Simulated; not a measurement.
Question: All-electron atom: No IV in [Rn] 5f13. Calculated with a radial shooting solver on a logarithmic mesh with Libxc functionals: Dirac Kohn-Sham, PBE, spin-unpolarised, spherical densities, point nucleus; open shells are shared between the two j in proportion to 2j + 1. Some entries of the table are withheld. Estimate them.

orbital,occ.,eigenvalue (hartree),<r^2> (bohr^2),<r> (bohr)
1s1/2,2,-5513.528,0.0001916,0.01157
2s1/2,2,-1073.367,0.002774,0.04770
2p1/2,2,(1),0.001864,0.03802
2p3/2,4,(2),0.003020,0.04974
3s1/2,2,-280.1938,0.01808,0.1251
3p1/2,2,-264.0633,0.01608,0.1168
3p3/2,4,-207.5401,0.02210,0.1377
3d3/2,4,(3),0.01636,0.1180
3d5/2,6,(4),0.01792,0.1240
4s1/2,2,-76.21273,0.08222,0.2695
4p1/2,2,-68.76544,0.08105,0.2665
4p3/2,4,-53.28410,0.1064,0.3060
4d3/2,4,-41.90929,0.1031,0.2991
4d5/2,6,-39.20177,0.1107,0.3103
4f5/2,6,-24.21323,0.09901,0.2921
4f7/2,8,-23.45221,0.1025,0.2974
5s1/2,2,-18.48302,0.3328,0.5453
5p1/2,2,-15.38870,0.3537,0.5609
5p3/2,4,-11.31041,0.4650,0.6435
5d3/2,4,-6.87763,0.5562,0.6997
5d5/2,6,-6.27973,0.6013,0.7275
6s1/2,2,-3.44868,1.592,1.194
6p1/2,2,-2.51114,1.958,1.320
6p3/2,4,-1.86022,2.801,1.579
5f5/2,5.57143,-1.38494,1.193,(5)
5f7/2,7.42857,-1.29439,1.276,(6)

Answer: 
(1) 2p1/2 eigenvalue (hartree): -1037.493
(2) 2p3/2 eigenvalue (hartree): -798.6287
(3) 3d3/2 eigenvalue (hartree): -183.4323
(4) 3d5/2 eigenvalue (hartree): -172.7769
(5) 5f5/2 <r> (bohr): 0.9937
(6) 5f7/2 <r> (bohr): 1.026

Cost: the calculation behind this needed 0.29 s on one thread (processor not recorded).
